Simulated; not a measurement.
Reactions of AlFH3NZn (`[NH2][Zn][AlH][F]`).

Program: an electronic-structure code. Geometries: PBE0-D4/def2-TZVP. ΔE: electronic, gas phase. CCSD(T)/CBS is the MP2 limit (def2-TZVPP, def2-QZVPP) plus CCSD(T) − MP2 in def2-TZVPP, frozen cores. This one scheme is used for every species. Functionals use def2-TZVPP. For Br, Ge outer-core shells are correlated without core-valence functions, which leaves a few kJ/mol of doubt a bond. Scalar relativity is left out up to krypton. Each species was taken in one conformer, which may not be the lowest.

```json
{"reaction": "`[NH2][Zn][AlH][F]` + `N=C(N)O` → `[NH2][Zn][OH]` + `N=[C](N)[AlH][F]`", "HF/CBS(def2) (eV)": "0.08", "B2PLYP (eV)": "-0.17", "ωB97M-V (eV)": "-0.07", "CCSD(T)/CBS(def2) (eV)": "-0.24"}
{"reaction": "`[NH2][Zn][AlH][F]` + `CBr` → `[CH3][Zn][NH2]` + `[F][AlH][Br]`", "HF/CBS(def2) (eV)": "-1.73", "B2PLYP (eV)": "-1.77", "ωB97M-V (eV)": "-1.78", "CCSD(T)/CBS(def2) (eV)": "-1.83"}
{"reaction": "`[NH2][Zn][AlH][F]` + H₂ → `[F][AlH2]` + `[NH2][ZnH]`", "HF/CBS(def2) (eV)": "-0.03", "B2PLYP (eV)": "0.14", "ωB97M-V (eV)": "0.14", "CCSD(T)/CBS(def2) (eV)": "0.19"}
{"reaction": "`[NH2][Zn][AlH][F]` + `CC(C)[O][AlH][Cl]` → `[NH2][Zn][AlH][Cl]` + `CC(C)[O][AlH][F]`", "HF/CBS(def2) (eV)": "-0.01", "B2PLYP (eV)": "-0.01", "ωB97M-V (eV)": "-0.01", "CCSD(T)/CBS(def2) (eV)": "-0.01"}
{"reaction": "`[NH2][Zn][AlH][F]` + HCl → `[NH2][Zn][AlH][Cl]` + H–F", "HF/CBS(def2) (eV)": "0.24", "B2PLYP (eV)": "0.24", "ωB97M-V (eV)": "0.20", "CCSD(T)/CBS(def2) (eV)": "0.17"}
{"reaction": "`[NH2][Zn][AlH][F]` + CH₃OH → `C[O][Zn][NH2]` + `[F][AlH2]`", "HF/CBS(def2) (eV)": "0.05", "B2PLYP (eV)": "0.07", "ωB97M-V (eV)": "0.14", "CCSD(T)/CBS(def2) (eV)": "0.08"}
{"reaction": "`[NH2][Zn][AlH][F]` + `C[BH][GeH3]` → `C[B]([GeH3])[AlH][F]` + `[NH2][ZnH]`", "HF/CBS(def2) (eV)": "0.76", "B2PLYP (eV)": "0.66", "ωB97M-V (eV)": "0.64", "CCSD(T)/CBS(def2) (eV)": "0.63"}
{"reaction": "`[NH2][Zn][AlH][F]` + `O[SiH3]` → `[NH2][Zn][O][SiH3]` + `[F][AlH2]`", "HF/CBS(def2) (eV)": "-0.40", "B2PLYP (eV)": "-0.27", "ωB97M-V (eV)": "-0.20", "CCSD(T)/CBS(def2) (eV)": "-0.29"}
{"reaction": "`[NH2][Zn][AlH][F]` + `BO[SiH3]` → `[F][AlH][O][SiH3]` + `[BH2][Zn][NH2]`", "HF/CBS(def2) (eV)": "0.29", "B2PLYP (eV)": "0.27", "ωB97M-V (eV)": "0.29", "CCSD(T)/CBS(def2) (eV)": "0.25"}
{"reaction": "`[NH2][Zn][AlH][F]` + `OCF` → `[NH2][Zn][O]CF` + `[F][AlH2]`", "HF/CBS(def2) (eV)": "-0.25", "B2PLYP (eV)": "-0.15", "ωB97M-V (eV)": "-0.12", "CCSD(T)/CBS(def2) (eV)": "-0.18"}
```

Largest T1 diagnostic: 0.017, for `[NH2][Zn][OH]`.

Wall times of runs on species here (2 to 14 atoms): PBE0-D4/def2-TZVPP single point (26 runs), 0.05 to 12 s each on 2 to 4 threads, plus one NVIDIA H100 GPU for one of the runs; B97M-V/def2-TZVPP single point (26 runs), 0.15 to 25 s each on 2 to 4 threads, plus one NVIDIA H100 GPU for one of the runs; MP2/def2-QZVPP single point (11 runs), 2.8 to 63 s each on 2 to 4 threads, plus one NVIDIA H100 GPU for 2 of the runs; PBE0-D4/def2-TZVP vibrational analysis (26 runs), 0.15 s to 4.2 min each on 2 to 4 threads, plus one NVIDIA H100 GPU for 3 of the runs. They ran on various AMD EPYC and Arm Neoverse processors (where recorded). Some hosts and some GPUs were shared with other jobs. The program was a development build.
